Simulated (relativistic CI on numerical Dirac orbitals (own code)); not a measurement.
# Line list: Electric-dipole lines, Mt⁵⁴⁺

Method of calculation: Dirac-Coulomb-Breit CI, KLI orbitals optimised for each configuration, model QED (radiative potential, 1s self-energy scaled to tabulated hydrogen-like ionisation energies), unscaled Slater integrals (own radial code, finite nucleus).

Configuration list (outside the closed core [Ar] 3d10): 4s²4p⁶4d¹⁰4f⁹, 4s²4p⁶4d⁹4f¹⁰, 4s²4p⁵4d¹⁰4f¹⁰, 4s²4p⁶4d¹⁰4f⁷5s², 4s4p⁶4d¹⁰4f¹⁰, 4p⁶4d¹⁰4f¹¹, 4p⁶4d¹⁰4f¹⁰5s, 4p⁶4d¹⁰4f⁹5s². Levels of other configurations are missing.

```
λ vac (Å)                        Lower                       Upper   A (s⁻¹)  E lower (eV)  E upper (eV)
   29.377   4s²4p⁶4d¹⁰4f⁹ ⁴K°17/2 [12]  4s²4p⁶4d⁹4f¹⁰ ⁴L19/2 [200]  2.43e+10        36.774       458.812
   29.422   4s²4p⁶4d¹⁰4f⁹ ⁴M°21/2 [13]  4s²4p⁶4d⁹4f¹⁰ ⁴L19/2 [200]  3.32e+09        37.418       458.812
   29.454   4s²4p⁶4d¹⁰4f⁹ ⁴L°19/2 [14]  4s²4p⁶4d⁹4f¹⁰ ⁴L19/2 [200]  4.23e+09        37.865       458.812
   29.702   4s²4p⁶4d¹⁰4f⁹ ⁴M°21/2 [13]  4s²4p⁶4d⁹4f¹⁰ ⁶L21/2 [199]  1.16e+10        37.418       454.847
   29.734   4s²4p⁶4d¹⁰4f⁹ ⁴L°19/2 [14]  4s²4p⁶4d⁹4f¹⁰ ⁶L21/2 [199]  1.21e+10        37.865       454.847
   30.543   4s²4p⁶4d¹⁰4f⁹ ²L°17/2 [30]  4s²4p⁶4d⁹4f¹⁰ ⁴L19/2 [200]  2.73e+09        52.886       458.812
   31.910   4s²4p⁶4d¹⁰4f⁹ ⁴K°17/2 [53]  4s²4p⁶4d⁹4f¹⁰ ⁴L19/2 [200]  8.15e+07        70.273       458.812
   31.933   4s²4p⁶4d¹⁰4f⁹ ⁴M°19/2 [54]  4s²4p⁶4d⁹4f¹⁰ ⁴L19/2 [200]  5.40e+07        70.543       458.812
   32.224   4s²4p⁶4d¹⁰4f⁹ ⁴L°19/2 [59]  4s²4p⁶4d⁹4f¹⁰ ⁴L19/2 [200]  7.89e+06        74.055       458.812
   32.262   4s²4p⁶4d¹⁰4f⁹ ⁴M°19/2 [54]  4s²4p⁶4d⁹4f¹⁰ ⁶L21/2 [199]  5.81e+08        70.543       454.847
   32.440   4s²4p⁶4d¹⁰4f⁹ ²L°17/2 [65]  4s²4p⁶4d⁹4f¹⁰ ⁴L19/2 [200]  6.62e+08        76.623       458.812
   32.560   4s²4p⁶4d¹⁰4f⁹ ⁴L°19/2 [59]  4s²4p⁶4d⁹4f¹⁰ ⁶L21/2 [199]  2.83e+06        74.055       454.847
   32.941   4s²4p⁶4d¹⁰4f⁹ ²L°17/2 [81]  4s²4p⁶4d⁹4f¹⁰ ⁴L19/2 [200]  4.65e+08        82.427       458.812
   33.434   4s²4p⁶4d¹⁰4f⁹ ²M°19/2 [89]  4s²4p⁶4d⁹4f¹⁰ ⁴L19/2 [200]  1.42e+06        87.984       458.812
   33.478   4s²4p⁶4d¹⁰4f⁹ ²M°17/2 [93]  4s²4p⁶4d⁹4f¹⁰ ⁴L19/2 [200]  3.35e+07        88.464       458.812
   33.796   4s²4p⁶4d¹⁰4f⁹ ²M°19/2 [89]  4s²4p⁶4d⁹4f¹⁰ ⁶L21/2 [199]  7.59e+05        87.984       454.847
   35.243  4s²4p⁶4d¹⁰4f⁹ ⁴M°17/2 [126]  4s²4p⁶4d⁹4f¹⁰ ⁴L19/2 [200]  2.79e+06       107.011       458.812
   35.819  4s²4p⁶4d¹⁰4f⁹ ²M°17/2 [139]  4s²4p⁶4d⁹4f¹⁰ ⁴L19/2 [200]  6.38e+02       112.669       458.812
   36.354  4s²4p⁶4d¹⁰4f⁹ ²M°19/2 [142]  4s²4p⁶4d⁹4f¹⁰ ⁶L21/2 [199]  3.62e+05       113.804       454.847
   37.903  4s²4p⁶4d¹⁰4f⁹ ²L°17/2 [167]  4s²4p⁶4d⁹4f¹⁰ ⁴L19/2 [200]  4.83e+05       131.700       458.812
```

Terms are leading LS components. Brackets give the number of a level in order of energy, since labels repeat. The list gives strong lines, with weight on those to low levels, without lines whose two gauges differ by over a factor of 2.5, among the lowest 200 of 2768 levels, so that lines to higher ones, which can be the strongest, are missing. Levels whose partners in the same complex of configurations lie outside the list can be far off, and so can their lines. Rates are taken at the computed energies, electric ones in the length gauge.

At this charge energies of transitions that change n are usually good to better than 1 %, and those within a shell (Δn = 0) to a few per cent.

Question: From the table, what is the radiative lifetime of 4s²4p⁶4d⁹4f¹⁰ ⁴L19/2?

Answer: The listed rates from this level add up to about 3.59e+10 s⁻¹, 100 % of its decay; with all channels τ = 2.79e-11 s.

LS names give the leading component of a level, which can be under half, so a name can repeat, a term be missing and a line seem to break the LS rules.

Timing: the run behind this needed 1.7 s on one thread (processor not recorded).
